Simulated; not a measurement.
The numbers below are computed, except where a source is named.
Species: Db IV. Configuration: [Rn] 5f14 6d2. Code: a radial shooting solver on a logarithmic mesh with Libxc functionals. Model: Dirac Kohn-Sham, PBEsol, spin-unpolarised, spherical densities, point nucleus; open shells fill j = l - 1/2 first.

Radial electron density D(r) = 4 pi r^2 rho(r):

| r (bohr) | D(r) (e/bohr) |
|---|---|
| 0.001874 | 94.51 |
| 0.002182 | 107.6 |
| 0.00254 | 121.2 |
| 0.002957 | 134.8 |
| 0.003443 | 147.9 |
| 0.004008 | 159.7 |
| 0.004666 | 169.4 |
| 0.005432 | 176.0 |
| 0.006323 | 179.1 |
| 0.007361 | 178.1 |
| 0.00857 | 173.5 |
| 0.009977 | 166.4 |
| 0.01161 | 158.8 |
| 0.01352 | 153.4 |
| 0.01574 | 152.8 |
| 0.01832 | 159.0 |
| 0.02133 | 171.7 |
| 0.02483 | 188.2 |
| 0.02891 | 202.9 |
| 0.03366 | 209.8 |
| 0.03918 | 205.3 |
| 0.04562 | 191.6 |
| 0.0531 | 177.1 |
| 0.06232 | 172.4 |
| 0.07255 | 183.0 |
| 0.08446 | 201.1 |
| 0.09832 | 210.3 |
| 0.1145 | 198.2 |
| 0.1333 | 169.5 |
| 0.1551 | 145.2 |
| 0.1806 | 142.3 |
| 0.2102 | 155.2 |
| 0.2448 | 159.6 |
| 0.2849 | 138.9 |
| 0.3317 | 102.2 |
| 0.3862 | 72.35 |
| 0.4496 | 61.14 |
| 0.5233 | 61.01 |
| 0.6093 | 58.88 |
| 0.7093 | 50.34 |
| 0.8257 | 39.11 |
| 0.9613 | 29.23 |
| 1.119 | 21.53 |
| 1.303 | 15.30 |
| 1.517 | 10.10 |
| 1.766 | 6.046 |
| 2.055 | 3.266 |
| 2.393 | 1.600 |
| 2.786 | 0.7145 |
| 3.243 | 0.2885 |
| 3.775 | 0.1019 |
| 4.395 | 0.02968 |
| 5.117 | 0.006638 |
| 5.957 | 0.001066 |
| 6.934 | 0.0001154 |

D(r) has 5 maxima, at r = 0.00658, 0.0342, 0.0983, 0.235, 0.536 bohr, and minima at 0.0148, 0.0604, 0.171, 0.475 bohr, inside which lie 2.16, 10.69, 30.41, 63.76 electrons.

Time and hardware: the calculation behind this took 0.23 s of wall time on one thread of Arm Neoverse V2. The host was shared with other jobs, which can slow a run.
